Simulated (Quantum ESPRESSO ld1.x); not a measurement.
A nucleus of charge 91.6 with 89 electrons, 89 electrons, occupied as [Rn] 5f2 6d1. Method: Dirac Kohn-Sham, PBE, spin-unpolarised, spherical densities, point nucleus; open shells are shared between the two j in proportion to 2j + 1; computed with ld1.x of Quantum ESPRESSO 7.5.

Normalised radial functions P(r) = r R(r) (large component), r in bohr:

r	5d5/2	6p3/2
0.0008644	0.0000	0.0009
0.001375	0.0000	0.0021
0.002169	0.0001	0.0049
0.00345	0.0005	0.0110
0.005443	0.0017	0.0236
0.008657	0.0061	0.0486
0.01366	0.0200	0.0895
0.02172	0.0613	0.1408
0.03427	0.1605	0.1586
0.05451	0.3400	0.0594
0.086	0.4769	-0.1533
0.1368	0.2160	-0.1809
0.2158	-0.4807	0.1907
0.3432	-0.5287	0.2071
0.5415	0.6144	-0.3959
0.8612	1.2177	-0.1355
1.359	0.6018	0.7532
2.161	0.0947	0.7189
3.41	0.0037	0.2039
5.423	0.0000	0.0140
8.555	0.0000	0.0001

5d5/2: eigenvalue -114.23 eV, 2 radial nodes at r = 0.159, 0.436 bohr, <r> = 0.903 bohr, 90 % of the charge inside 1.32 bohr. 6p3/2: eigenvalue -40.336 eV, 4 radial nodes at r = 0.0626, 0.176, 0.404, 0.920 bohr, <r> = 1.85 bohr, 90 % of the charge inside 2.65 bohr.

Run time: the run behind this needed 1.9 s (wall time) on one thread (processor not recorded).
